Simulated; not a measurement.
Values are calculated unless marked as measured or tabulated.
Species: At34+. Configuration: [Kr] 4d10 4f5. Level of theory: scalar-relativistic Kohn-Sham, SCAN, spin-polarised, spherical densities, finite nucleus; open shells are filled with parallel spins first (spin-orbit coupling, left out, can overturn this in heavy ions); meta-GGA in the generalised Kohn-Sham scheme; Fermi nuclear charge, rms radius 5.5391 fm (a radial shooting solver on a logarithmic mesh with Libxc functionals).

Radial electron density D(r) = 4 pi r^2 rho(r):

| r (bohr) | D(r) (e/bohr) | spin D(r) |
|---|---|---|
| 0.002236 | 42.16 | -0.000759 |
| 0.002521 | 48.46 | -0.000866 |
| 0.002842 | 55.34 | -0.000983 |
| 0.00323 | 63.27 | -0.00111 |
| 0.003642 | 71.15 | -0.00124 |
| 0.004107 | 79.29 | -0.00138 |
| 0.00463 | 87.48 | -0.00151 |
| 0.005221 | 95.45 | -0.00164 |
| 0.005886 | 102.9 | -0.00178 |
| 0.006637 | 109.4 | -0.00191 |
| 0.007483 | 114.6 | -0.00205 |
| 0.008437 | 118.2 | -0.00221 |
| 0.009589 | 119.9 | -0.00243 |
| 0.01081 | 119.5 | -0.00273 |
| 0.01219 | 117.4 | -0.00315 |
| 0.01374 | 114.0 | -0.00377 |
| 0.0155 | 110.2 | -0.00467 |
| 0.01747 | 107.1 | -0.00587 |
| 0.0197 | 106.0 | -0.00744 |
| 0.02221 | 107.9 | -0.00934 |
| 0.02504 | 113.5 | -0.0114 |
| 0.02846 | 123.6 | -0.0135 |
| 0.03209 | 135.7 | -0.0149 |
| 0.03618 | 148.1 | -0.0147 |
| 0.0408 | 158.1 | -0.0117 |
| 0.046 | 163.0 | -0.00411 |
| 0.05186 | 161.3 | 0.0116 |
| 0.05848 | 153.4 | 0.0415 |
| 0.06593 | 142.3 | 0.0974 |
| 0.07434 | 132.6 | 0.199 |
| 0.08449 | 128.5 | 0.397 |
| 0.09526 | 132.5 | 0.724 |
| 0.1074 | 141.8 | 1.27 |
| 0.1211 | 150.3 | 2.13 |
| 0.1365 | 150.7 | 3.40 |
| 0.154 | 139.2 | 5.15 |
| 0.1736 | 117.9 | 7.35 |
| 0.1957 | 94.65 | 9.92 |
| 0.2207 | 78.69 | 12.6 |
| 0.2508 | 74.70 | 14.9 |
| 0.2828 | 79.96 | 16.1 |
| 0.3188 | 85.35 | 16.0 |
| 0.3595 | 82.83 | 14.5 |
| 0.4053 | 70.03 | 11.9 |
| 0.457 | 50.65 | 8.64 |
| 0.5152 | 31.01 | 5.54 |
| 0.5809 | 15.91 | 3.10 |
| 0.655 | 6.757 | 1.48 |
| 0.7444 | 2.164 | 0.556 |
| 0.8394 | 0.5914 | 0.179 |
| 0.9464 | 0.1269 | 0.0460 |
| 1.067 | 0.02087 | 0.00907 |
| 1.203 | 0.002563 | 0.00133 |

D(r) has 4 maxima, at r = 0.00998, 0.0475, 0.129, 0.329 bohr, and minima at 0.0195, 0.0845, 0.245 bohr, inside which lie 1.86, 11.03, 29.82 electrons.

Cost: the run behind this took 0.24 s (wall time) on one thread (processor not recorded).
